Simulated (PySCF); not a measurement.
Spinor energies of At⁴⁺ (astatine, charge +4)

Start: [Xe] 4f14 5d10 6s2 6p1; 6p3/2 filled at m_j = +3/2. Calculated with PySCF 2.14 in x2c-TZVPPall-2c: generalised Hartree-Fock with the X2C-1e Hamiltonian and a Gaussian nucleus; one run each with spin-orbit coupling (SO) screened by Boettger's factors, then bare. This is a chosen level, not necessarily the ground level.

| spinor shell | electrons | ε, screened SO (eV) | ε, bare SO (eV) | weight of nominal j (bare SO) | rms radius, bare SO (bohr) |
| --- | --- | --- | --- | --- | --- |
| 1s1/2 | 2 | -96284.1 | -96281.2 | 1.000 | 0.0172 |
| 2s1/2 | 2 | -17649.6 | -17648.6 | 1.000 | 0.0694 |
| 2p1/2 | 2 | -16949.2 | -17007.0 | 1.000 | 0.0584 |
| 2p3/2 | 4 | -14345.1 | -14328.6 | 1.000 | 0.0673 |
| 3s1/2 | 2 | -4414.1 | -4413.8 | 1.000 | 0.177 |
| 3p1/2 | 2 | -4098.0 | -4110.8 | 1.000 | 0.169 |
| 3p3/2 | 4 | -3503.3 | -3499.5 | 1.000 | 0.186 |
| 3d3/2 | 4 | -2994.6 | -3005.0 | 1.000 | 0.162 |
| 3d5/2 | 6 | -2869.9 | -2863.4 | 1.000 | 0.168 |
| 4s1/2 | 2 | -1113.4 | -1113.4 | 1.000 | 0.386 |
| 4p1/2 | 2 | -973.58 | -976.87 | 1.000 | 0.387 |
| 4p3/2 | 4 | -823.04 | -822.06 | 1.000 | 0.423 |
| 4d3/2 | 4 | -596.39 | -598.79 | 1.000 | 0.428 |
| 4d5/2 | 6 | -567.55 | -566.04 | 1.000 | 0.440 |
| 4f5/2 | 6 | -269.42 | -271.22 | 1.000 | 0.451 |
| 4f7/2 | 8 | -262.93 | -261.53 | 1.000 | 0.455 |
| 5s1/2 | 2 | -254.91 | -254.91 | 1.000 | 0.842 |
| 5p1/2 | 2 | -202.37 | -203.06 | 1.000 | 0.896 |
| 5p3/2 | 4 | -171.93 | -171.74 | 1.000 | 0.978 |
| 5d3/2 | 4 | -94.180 | -94.554 | 0.999 | 1.15 |
| 5d5/2 | 6 | -89.931 | -89.715 | 0.999 | 1.20 |
| 6s1/2 | 2 | -61.990 | -61.994 | 1.000 | 1.95 |
| 6p3/2 | 1 | -45.554 | -45.529 | 1.000 | 2.38 |

```csv
quantity,screened SO,bare SO
E (hartree),-22894.41931,-22897.23062
M_J,3/2,3/2
⟨J²⟩,3.755,3.755
⟨L²⟩,2.223,2.240
⟨S²⟩,0.971,0.989
```

Each row is a mean over spinors that exchange with the open shell spreads, by up to 2.417 eV (6s1/2).

Breit and QED terms are absent; they matter most for the inner s and p1/2 levels.

Densities and radii are taken from the X2C orbitals without a picture-change correction, which distorts them close to the nucleus.
